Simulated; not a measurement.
Reaction (formal loss of a carbene): `[CH3][Zn][N](C)C` → `[CH2]` (triplet) + `C[N](C)[ZnH]`

Program: an electronic-structure code. Geometries: PBE0-D4/def2-TZVP. ΔE: electronic, gas phase. CCSD(T)/CBS adds triple-zeta CCSD(T) − MP2 to the extrapolated MP2 energy (def2 sets, frozen cores). This one scheme is used for every species. Triplets are unrestricted, without spin–orbit coupling. Scalar relativity is left out up to krypton. Each species was taken in one conformer, which may not be the lowest.

```tsv
species	HF/CBS(def2) energy (Eh)
`[CH3][Zn][N](C)C`	-1951.19099
`[CH2]` (triplet)	-38.94079
`C[N](C)[ZnH]`	-1912.13353
```

(1) Work out ΔE.

Largest T1 diagnostic among the species: 0.015.

Answers

(1) ΔE = (-38.94079) + (-1912.13353) − (-1951.19099) = 0.11667 Eh = +306.3 kJ/mol. CCSD(T)/CBS gives +465.8 kJ/mol.

Leaving LDA and LC-ωPBE aside and taking each functional with its dispersion term where it has one, the values, not all of them listed here, spread over 35.1 kJ/mol, from r2SCAN0-D4 to ωB97X-V. LDA lies +67.8 kJ/mol from PBE without D4. From PBE to PBE0 (25 % exact exchange), in def2-TZVPP and without D4, ΔE moves by −9.7 kJ/mol. At CCSD(T), def2-SVP lies −26.4 kJ/mol from the extrapolated value and def2-TZVPP −14.3 kJ/mol.

Wall times of runs on species here (3 to 14 atoms): CCSD(T)/def2-SVP single point, 0.46 s on 2 threads; PBE0-D4/def2-TZVP vibrational analysis (3 runs), 1.9 s to 2.3 min each on 2 to 4 threads, plus one NVIDIA H100 GPU for one of the runs. They ran on AMD EPYC 7R13 or Arm Neoverse V2 (where recorded). Some hosts and some GPUs were shared, so the times are rough. The program was a development build.
